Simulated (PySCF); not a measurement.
H2Zn, closed-shell singlet, at a GFN2-xTB geometry of the triplet (such geometries of metal compounds can be far from the true shape). The molecule is strongly bent here, whereas ground-state ZnH2 is a linear singlet. The HOMO–LUMO gap is only 0.16 eV, so a spin-broken singlet may lie lower; none was tried.

The PySCF input:
```python
from pyscf import gto, scf, dft

mol = gto.Mole()
mol.atom = '''
    Zn    0.00700298    0.00572522    0.09593080
    H     0.06721488   -1.18648772   -1.38585186
    H    -0.27730424    1.01473107   -1.49207223
'''
mol.basis = '6-31g'
mol.verbose = 5
mol.build()

mf = dft.RKS(mol)
mf.xc = 'blyp'
mf.kernel()
```

**Question.** What number of basis functions does BLYP/6-31G in PySCF give?

**Answer.** 31

**Question.** Predict the HOMO energy of this restricted singlet at the bent triplet geometry from BLYP/6-31G.

**Answer.** -4.51 eV
